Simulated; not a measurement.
Relaxations of different proposals for one formula. BeHCl. Multiplicity 1 throughout.

Calculation: frozen-core MP2/def2-TZVP, restricted.

```
      start  first stationary point     final structure  point group  ΔE (kcal/mol)
-  --------  ----------------------  ------------------  -----------  -------------
A   bent 90                 minimum  same bonds, linear          C∞v            0.0
B  bent 120                 minimum  same bonds, linear          C∞v            0.0
C    linear                 minimum  same bonds, linear          C∞v            0.0
D  bent 150                 minimum  same bonds, linear          C∞v            0.0
```

ΔE is the electronic energy of the final structure above the lowest one found. Bonds are judged by distance (1.2 times the sum of covalent radii, 1.32 for bridging hydrogen, 1.5 where pieces are held stiffly; atoms across a flat four-ring of two O, N, S or halogen bridges, and doubly bridged s-block atoms, are not joined). A few starts can't show that the lowest structure is among them.
Frozen core orbitals: 5, fewer than the noble-gas cores hold.
